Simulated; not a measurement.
Calculated with an electronic-structure code (gas phase, PBE0-D4/def2-TZVP geometries, no zero-point term in ΔE). CCSD(T)/CBS is the MP2 limit (def2-TZVPP, def2-QZVPP) plus CCSD(T) − MP2 in def2-TZVPP, frozen cores. This one scheme is used for every species. DFT in def2-TZVPP. One conformer a species, not always the lowest. Close contacts that the SMILES don't draw, and that count in the energies: Cl···Al 2.56 Å in `C[CH]([AlH2])[SiH2]Cl`; O···Al 2.06 Å in `C[CH]([AlH2])OC=O`.

`C[CH]([AlH2])[SiH2]Cl` + `O=CO` → `C[CH]([AlH2])OC=O` + `[SiH3]Cl`  (substitution at a C–Si bond)

CCSD(T)/CBS gives +1.17 eV.

Problem. Another level gave +1.23 eV. Which?
A. CCSD/def2-TZVPP
B. PBE0/def2-TZVPP
C. HF/def2-TZVPP
D. PBE0-D4/def2-TZVPP

Solution. B. PBE0 1.23, CCSD/def2-TZVPP 1.12, HF/def2-TZVPP 0.92, PBE0-D4 1.28 eV.

Largest T1 diagnostic among the species: 0.016.

In def2-TZVPP, CCSD(T) changes the Hartree–Fock value by +0.22 eV (the triples alone add +0.02 eV) and MP2 changes it by +0.32 eV. From PBE to PBE0 (25 % exact exchange), in def2-TZVPP and without D4, ΔE moves by +0.05 eV.

CCSD(T)/CBS has its own doubt, a few kJ/mol and more with outer-core shells, so smaller differences from it don't rank the levels.

Wall times of runs on species here (5 to 13 atoms): PBE0-D4/def2-TZVPP single point (4 runs), 1.1 to 4 s each on 2 to 4 threads; CCSD(T)/def2-QZVPP single point (2 runs), 24 s to 8 min each on 2 threads. They ran on various AMD EPYC, Arm Neoverse and Intel Xeon processors (where recorded). Some hosts were shared, and the program was a development build.
